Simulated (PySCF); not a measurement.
**Quadrupole couplings in [RuCp(CO)2(CNH)]+ (SMILES [NH+]#[C-]->[Ru+2]1234(<-[C-]#[O+])(<-[C-]#[O+])<-[cH]5[cH]->1[cH]->2[cH-]->3[cH]->45)**

Geometry:
```
atom   x (Å)   y (Å)   z (Å)
 Ru1   0.086   0.232  -0.434
  C2   0.818  -0.955   1.310
  C3  -0.610  -0.966   1.335
  C4  -1.072   0.369   1.478
  C5   0.082   1.223   1.570
  C6   1.238   0.407   1.477
  H7   1.469  -1.826   1.248
  H8  -1.242  -1.850   1.246
  H9  -2.113   0.684   1.550
 H10   0.070   2.303   1.719
 H11   2.269   0.756   1.526
 C12   1.643   0.418  -1.506
 O13   2.596   0.534  -2.109
 C14  -0.785   1.652  -1.349
 O15  -1.314   2.518  -1.856
 C16  -0.642  -1.069  -1.682
 N17  -1.084  -1.866  -2.404
 H18  -1.466  -2.547  -3.040
```

Total charge +1.

[PySCF 2.14 with density-fitted X2C routines: field gradients with picture change; PBE0/pcSseg-1 (x2c-TZVPall-2c with s functions decontracted on Ru), spin–orbit X2C-1e with SNSO screening, isolated molecule, Gaussian nuclear model, structure from PBE0-D3(BJ)/def2-SVP]

Quadrupole moments (barn): 17O -0.02558, 14N 0.02044.

Q: Give Vzz, the asymmetry η and eQq/h.

A: 
```tsv
nucleus	atoms	Vzz (au)	η	eQq/h (MHz)
17O	O13/O15	-0.300	0.55	1.80
14N	N17	0.168	0.49	0.81
```

Q: What do the heavy atoms' gradients become without picture change?

A: 
| atoms | with picture change | without |
| --- | --- | --- |
| Ru1 | 1.448 | 1.439 |

Vzz in au. Without picture change the untransformed operator acts on decoupled orbitals, whose amplitude near the nucleus is too large, though p and d parts of opposite sign can make the total fall.

The PySCF run behind this (18 atoms in its input) took 13 min (wall time) on one thread of Arm Neoverse V2, with a peak memory of 2.3 GiB. The host was shared with other jobs.
